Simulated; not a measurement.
Program: an electronic-structure code.

The input (input.yaml):

```yaml
crystal:
  lattice:
    - [0.0, 5.43, 5.43]
    - [5.43, 0.0, 5.43]
    - [5.43, 5.43, 0.0]
  atoms:
    - { symbol: Si, position: [0.00069213, 0.00028692, -0.00070778] }
    - { symbol: Si, position: [0.12678496, 0.12639428, 0.12546689] }
    - { symbol: Si, position: [0.00131715, 0.00110177, 0.49858256] }
    - { symbol: Si, position: [0.12679502, 0.12640662, 0.62091263] }
    - { symbol: Si, position: [0.00123352, 0.49952502, 0.0002471] }
    - { symbol: Si, position: [0.12677799, 0.62191985, 0.12544713] }
    - { symbol: Si, position: [0.00125829, 0.49952931, 0.49858131] }
    - { symbol: Si, position: [0.12503485, 0.6254248, 0.62457939] }
    - { symbol: Si, position: [0.49993206, 0.00091428, 0.00013704] }
    - { symbol: Si, position: [0.62233476, 0.12638052, 0.1254367] }
    - { symbol: Si, position: [0.49993371, 0.00094019, 0.49859983] }
    - { symbol: Si, position: [0.62559381, 0.12514837, 0.62443566] }
    - { symbol: Si, position: [0.49994563, 0.49956107, 6.317e-05] }
    - { symbol: Si, position: [0.6254916, 0.62518467, 0.1246155] }
    - { symbol: Si, position: [0.50014259, 0.50021324, 0.49967066] }
    - { symbol: Si, position: [0.62551898, 0.62521313, 0.62434675] }
    - { symbol: F, position: [0.75099634, 0.75031187, 0.74910056] }
total_charge: -1
basis:
  ecutwfc: 420.0
kpoints:
  mp_grid: { grid: [2, 2, 2] }
hamiltonian:
  xc: lda
  pseudopotentials: { kind: paw, paw: { folder: soft_1 } }
scf:
  occupations: { method: fermi_dirac, width: 0.05 }
  lower_state_search: "off"
  max_iter: 89
neb:
  images: 3
  f_tol: 0.05
  initial_path: idpp
  max_iterations: 8
  optimiser: lbfgs
  spring: 1.0
  final_atoms:
    - { symbol: Si, position: [-0.000437, -4.196e-05, -4.773e-05] }
    - { symbol: Si, position: [0.12483009, 0.12519655, 0.12518512] }
    - { symbol: Si, position: [-0.00092138, 0.00288365, 0.49843126] }
    - { symbol: Si, position: [0.12400618, 0.1253966, 0.62410723] }
    - { symbol: Si, position: [-0.00092082, 0.498444, 0.00286973] }
    - { symbol: Si, position: [0.12401542, 0.62411409, 0.12538277] }
    - { symbol: Si, position: [-0.00099079, 0.49837489, 0.49836267] }
    - { symbol: Si, position: [0.12519332, 0.62453282, 0.62452034] }
    - { symbol: Si, position: [0.50072191, 0.00042049, 0.00041487] }
    - { symbol: Si, position: [0.62457714, 0.12589094, 0.12591762] }
    - { symbol: Si, position: [0.49963418, -0.00067492, 0.5011431] }
    - { symbol: Si, position: [0.62591007, 0.12531448, 0.62446119] }
    - { symbol: Si, position: [0.49964666, 0.50111143, -0.00066822] }
    - { symbol: Si, position: [0.62590771, 0.624468, 0.1253007] }
    - { symbol: Si, position: [0.50362204, 0.49840996, 0.49839776] }
    - { symbol: Si, position: [0.62610675, 0.62364428, 0.6236466] }
    - { symbol: F, position: [0.37577865, 0.87323772, 0.87318846] }
  order_check: true
  n_images: 5
```

Launched with:

```bash
$ dft run input.yaml --threads 1 --pin off --max-ram 3072MiB --backend cpu --events-out ev --progress --plain --runs-dir out
```

Question: Does this input run?

Answer: The input was rejected before any iteration.

```
Error: YAML parse error: error: line 62 column 3: unknown field `n_images`, expected one of images, spring, climbing, order_check, relax_end_points, f_tol, exx_force_gate, max_iterations, max_displacement, density_extrapolation, optimiser, initial_path, freeze_fraction, magnetization_jump, magnetization_bend, levels_near_fermi, parallel_images, constraints, final_atoms
  --> <input>:62:3
   |
60 |     - { symbol: F, position: [0.37577865, 0.87323772, 0.87318846] }
61 |   order_check: true
62 |   n_images: 5
   |   ^ unknown field `n_images`, expected one of images, spring, climbing, order_check, relax_end_points, f_tol, exx_force_gate, max_iterations, max_displacement, density_extrapolation, optimiser, initial_path, freeze_fraction, magnetization_jump, magnetization_bend, levels_near_fermi, parallel_images, constraints, final_atoms
63 | checkpoint: { write: ck, compress: false, write_wavefunctions: fals…
```

The LDA path search behind this (17 atoms in its input) lasted 0.02 s of wall time on one thread of Arm Neoverse V2. The host was shared, and the program was a development build.
